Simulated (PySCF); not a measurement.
A small calculation by hand: chemical shift, span and skew from a shielding tensor

B(H)3(MeCN) (C₂H₆BN), SMILES B.N#CC (of its parts, which are bonded in the computed structure), neutral, multiplicity 1. Atoms are numbered in the order given.

```xyz
10

B      0.0000     0.0000     2.1746
H      1.0239     0.5911     2.4889
H     -1.0239     0.5911     2.4889
H      0.0000    -1.1823     2.4889
C      0.0000     0.0000    -2.0112
C      0.0000     0.0000    -0.5510
N      0.0000     0.0000     0.5963
H      0.8969     0.5178    -2.3803
H     -0.8969     0.5178    -2.3803
H      0.0000    -1.0356    -2.3803
```
Charge 0, spin multiplicity 1.

Geometry: ωB97X-D3(BJ)/def2-SVP.

GIAO shieldings from PBE0/pcSseg-1 run with PySCF, non-relativistic, no solvent. The symmetric part of the tensor of C6 has the principal values -25.2, -25.2, 262.1 ppm. The same nucleus in TMS has σ = 186.3 ppm at this level (PySCF, at its B3LYP-D3(BJ)/def2-TZVP geometry).

Question: Work out the isotropic shielding, the ¹³C shift against TMS, the span and the skew.

Answer: 
σ(iso) = (σ11 + σ22 + σ33)/3 = 70.6 ppm. δ = σ(ref) − σ(iso) = 186.3 − (70.6) = 115.7 ppm.
Span Ω = σ33 − σ11 = 287.3 ppm. Skew κ = 3(σ(iso) − σ22)/Ω = 1.00, an axial tensor. Tumbling in solution averages the tensor to δ; in a static solid the shielding alone would spread this spin-1/2 line over Ω.
